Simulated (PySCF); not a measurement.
Job file and geometry (Å, from GFN2-xTB) of an NMR shielding run on SMILES [SiH2]1[Si@@H](C#C)[Si@H](O)C[SiH2]1, C₃H₁₀OSi₄, GIAO PBE0/pcSseg-1 NMR shielding, non-relativistic, gas phase (PySCF 2.14.0, density-fitted response routines); density fitting, a coarse starting grid and PySCF grid level 2 are the driver's defaults:

```
$ OMP_NUM_THREADS=1 python probes_run.py task.json out

{"job": {"kind": "nmr", "xc": "PBE0", "basis": "pcSseg-1"}, "charge": 0, "multiplicity": 1}
C      2.609073     2.318877     1.395697
C      2.079496     1.692949     0.514716
Si     1.216375     0.740751    -0.821517
Si    -0.917415     1.644779    -1.196671
Si    -2.259307    -0.013376    -0.270451
C     -1.198330    -1.604390    -0.368684
Si     0.681370    -1.380443    -0.054516
O      1.550219    -2.375263    -1.019355
H      3.081281     2.862914     2.163497
H      2.174074     0.802704    -1.942485
H     -1.211141     1.882548    -2.620193
H     -1.133698     2.963783    -0.587375
H     -3.554452    -0.307563    -0.903945
H     -2.564437     0.224048     1.149613
H     -1.323418    -2.022517    -1.370552
H     -1.609759    -2.350262     0.311091
H      0.932205    -1.750836     1.346857
H      1.439105    -3.322385    -1.002144
```

Question: Write the output of this run.

Answer: 
```
coarse grid: 17040 points
cycle   1  E = -1352.5544170408  dE =  6.841e-01  |g| = 8.248e-01  |ddm| = 4.039e+00
cycle   2  E = -1352.4166352854  dE =  1.378e-01  |g| = 1.175e+00  |ddm| = 2.164e+00
cycle   3  E = -1352.6880861109  dE = -2.715e-01  |g| = 1.242e-01  |ddm| = 1.535e+00
cycle   4  E = -1352.6907923596  dE = -2.706e-03  |g| = 4.930e-02  |ddm| = 1.645e-01
cycle   5  E = -1352.6913289077  dE = -5.365e-04  |g| = 2.083e-02  |ddm| = 5.845e-02
cycle   6  E = -1352.6914263351  dE = -9.743e-05  |g| = 8.185e-03  |ddm| = 2.054e-02
cycle   7  E = -1352.6914425514  dE = -1.622e-05  |g| = 1.635e-03  |ddm| = 7.258e-03
cycle   8  E = -1352.6914432572  dE = -7.058e-07  |g| = 3.434e-04  |ddm| = 2.068e-03
final grid: 146256 points
cycle   9  E = -1352.7471449150  dE = -2.434e-05  |g| = 6.955e-03  |ddm| = 2.798e-02
cycle  10  E = -1352.7471350737  dE =  9.841e-06  |g| = 9.781e-03  |ddm| = 1.602e-02
cycle  11  E = -1352.7471549579  dE = -1.988e-05  |g| = 8.673e-04  |ddm| = 9.902e-03
cycle  12  E = -1352.7471551035  dE = -1.455e-07  |g| = 2.229e-04  |ddm| = 1.088e-03
cycle  13  E = -1352.7471551146  dE = -1.116e-08  |g| = 7.695e-05  |ddm| = 2.860e-04
cycle  14  E = -1352.7471551156  dE = -9.827e-10  |g| = 4.272e-05  |ddm| = 7.921e-05
cycle  15  E = -1352.7471551161  dE = -4.461e-10  |g| = 9.894e-06  |ddm| = 3.719e-05
converged SCF energy = -1352.7471551161

GIAO shielding tensors (ppm)
atom      isotropic    diamagn.    paramagn.     s11        s22        s33       span
  0 C       79.712     260.602    -180.890     -3.637     -2.750    245.524    249.160
  1 C      102.767     260.570    -157.803      5.174     11.673    291.454    286.280
  2 Si     453.210     881.267    -428.056    425.937    455.794    477.899     51.961
  3 Si     466.995     880.826    -413.831    437.612    468.724    494.648     57.037
  4 Si     421.137     880.188    -459.051    375.745    415.964    471.704     95.960
  5 C      185.555     259.676     -74.121    167.132    188.519    201.013     33.881
  6 Si     337.080     878.157    -541.078    274.090    344.634    392.515    118.426
  7 O      308.781     383.872     -75.091    275.465    313.141    337.738     62.272
  8 H       29.739      33.202      -3.463     24.482     24.655     40.080     15.598
  9 H       27.122      28.221      -1.099     23.400     25.280     32.686      9.286
 10 H       28.124      29.052      -0.927     24.493     25.309     34.570     10.077
 11 H       28.219      29.034      -0.815     24.407     25.708     34.544     10.137
 12 H       27.352      28.743      -1.391     23.269     25.078     33.709     10.440
 13 H       27.641      29.687      -2.047     24.218     25.375     33.329      9.111
 14 H       31.923      31.538       0.385     27.163     29.676     38.930     11.767
 15 H       30.879      30.934      -0.056     25.589     28.407     38.640     13.051
 16 H       25.855      29.878      -4.022     23.212     24.230     30.125      6.913
 17 H       30.783      29.560       1.223     22.368     25.378     44.603     22.236
```

Question: Turn these shieldings into chemical shifts. Scale: TMS for $^{13}$C (186.93 ppm) and $^{29}$Si (349.16 ppm) and $^{1}$H (31.72 ppm); $^{17}$O (336.08 ppm) vs H2O (reference shieldings calculated alike).

Answer: Averaging equivalent atoms: C 0: 107.2; C 1: 84.2; C 5: 1.4; Si 6: 12.1; Si 4: -72.0; Si 2: -104.1; Si 3: -117.8; O 7: 27.3; H 16: 5.86; H 9: 4.60; H 12: 4.36; H 13: 4.08; H 10: 3.59; H 11: 3.50; H 8: 1.98; H 17: 0.93; H 15: 0.84; H 14: -0.21 ppm. Experimental scales use liquid or dissolved standards, which lie at an offset from isolated H2O (liquid H2O: subtract about 36 ppm).

Size and cost of the density-fitted run: 214 basis functions, 2.1 min wall time on 1 thread of an Intel Xeon, shared host; peak memory 1 GiB.
